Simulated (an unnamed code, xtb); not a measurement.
Ranking isomers of C4H7BO

11 gas-phase structures of C4H7BO, from a drawn sample of its isomers (lower ones may exist). Each was relaxed with GFN2-xTB:

A. `B/C=C/C=C/O`, a singlet
B. `B/C=C(/O)C=C`, a singlet
C. `B/C(O)=C/C=C`, a singlet
D. `B/C(O)=C\C=C`, a singlet
E. `B/C(C=C)=C\O`, a singlet
F. `B/C=C/C(=C)O`, a singlet
G. a singlet given by its coordinates
H. `BC(=C)/C=C/O`, a singlet
I. `B/C=C(\O)C=C`, a singlet
J. a singlet given by its coordinates
K. `BC(=C)C(=C)O`, a singlet

J (Å):

```tsv
atom	x (Å)	y (Å)	z (Å)
C	1.1297	0.9086	-1.1078
C	0.2999	-0.0453	-0.6677
C	0.0567	0.0442	0.7528
C	-0.5660	-0.8000	1.5710
B	1.5929	1.8753	0.0605
O	0.6156	1.2413	1.2225
H	2.7141	1.7142	0.4263
H	1.2661	3.0093	-0.0444
H	1.4192	0.9654	-2.1456
H	-0.1553	-0.8361	-1.2411
H	-0.6494	-0.6188	2.6290
H	-1.0172	-1.6959	1.1914
H	1.0210	1.1497	2.0918
```

Close contacts (Å): C1–C2 1.34, C1–B5 1.59, C2–C3 1.44, C3–C4 1.33, C3–O6 1.40, B5–O6 1.65, C1–H9 1.08, C2–H10 1.08, C4–H11 1.08, C4–H12 1.07, B5–H7 1.19, B5–H8 1.18, O6–H13 0.96.

G (Å):

```yaml
atoms:
  - { symbol: C, position_ang: [-0.4779, -0.1127, 0.2999] }
  - { symbol: C, position_ang: [-1.2336, -1.0321, -0.2992] }
  - { symbol: C, position_ang: [-1.0653, 1.0509, 0.9481] }
  - { symbol: C, position_ang: [-0.1595, 1.8542, 1.4937] }
  - { symbol: B, position_ang: [1.1093, -0.0084, 0.4812] }
  - { symbol: O, position_ang: [1.1621, 1.3908, 1.4157] }
  - { symbol: H, position_ang: [1.6021, -0.8356, 1.1683] }
  - { symbol: H, position_ang: [1.7163, 0.2501, -0.5077] }
  - { symbol: H, position_ang: [-0.7930, -1.8876, -0.7812] }
  - { symbol: H, position_ang: [-2.3123, -0.9694, -0.3290] }
  - { symbol: H, position_ang: [-2.1252, 1.2388, 0.9803] }
  - { symbol: H, position_ang: [-0.2956, 2.7811, 2.0284] }
  - { symbol: H, position_ang: [1.7409, 2.0294, 0.9824] }
```

Close contacts (Å): C1–C2 1.33, C1–C3 1.46, C1–B5 1.60, C3–C4 1.33, C4–O6 1.40, B5–O6 1.68, C2–H9 1.08, C2–H10 1.08, C3–H11 1.08, C4–H12 1.08, B5–H7 1.18, B5–H8 1.19, O6–H13 0.96.

Estimate their order in r2SCAN-D4/def2-SVP energy at these geometries, lowest first.

Calculated order at r2SCAN-D4/def2-SVP: I (0.0), J (1.6), B (2.6), A (7.2), F (8.6), G (9.0), C (10.9), D (12.2), E (12.2), K (14.0), H (14.5) kcal/mol. Less than 1 kcal/mol parts J and B; F and G; D and E; K and H, so the order within those pairs means little.

Energies above the lowest of each column, in kcal/mol; the last columns are at PBE-D3(BJ)/def2-SVP geometries and were run for some of them only (a dash: not run or not comparable):

```
structure  GFN2-xTB  HF/STO-3G  r2SCAN-D4/def2-SVP  PBE-D3(BJ)/def2-SVP  CCSD(T)/def2-SVP + ΔMP2/def2-TZVPP
        I       5.4       25.6                 0.0                  0.0                                 0.0
        J       0.0        0.0                 1.6                  1.3                                 0.3
        B       7.5       27.0                 2.6                  3.2                                 1.4
        A      10.0       31.6                 7.2                  7.1                                 6.7
        F      10.0       31.4                 8.6                  9.3                                 5.9
        G       5.7        6.6                 9.0                    –                                   –
        C      10.7       34.2                10.9                    –                                   –
        D      10.6       34.6                12.2                    –                                   –
        E      14.3       33.6                12.2                    –                                   –
        K      13.9       34.4                14.0                    –                                   –
        H      12.8       35.2                14.5                    –                                   –
```

CCSD(T)/def2-SVP + ΔMP2/def2-TZVPP has I and J within 1 kcal/mol of each other at the bottom, and every level picks one of them. CCSD(T)/def2-SVP + ΔMP2/def2-TZVPP orders those it was run on as I (0.0), J (0.3), B (1.4), F (5.9), A (6.7) kcal/mol. Less than 1 kcal/mol parts I and J; F and A, so the order within those pairs means little. Some further structures that were screened fall inside this span and aren't listed. Flexible structures stand in one conformer each, not always the lowest. Frequencies (GFN2-xTB) were run for A, B, F, I, J alone. ΔMP2 is the change of the MP2 energy from the smaller to the larger basis.

Over these structures GFN2-xTB departs from r2SCAN-D4/def2-SVP by 2.3 kcal/mol on average once a common shift is removed. The r2SCAN-D4/def2-SVP energy: about 7.8 s on a shared host. (unnamed code, xtb 6.7.1.)

Hardware for the timed runs behind this: 2 threads of Intel Xeon at 2.5 GHz (Skylake/Cascade Lake). The machines were shared, and the unnamed code was a development build.
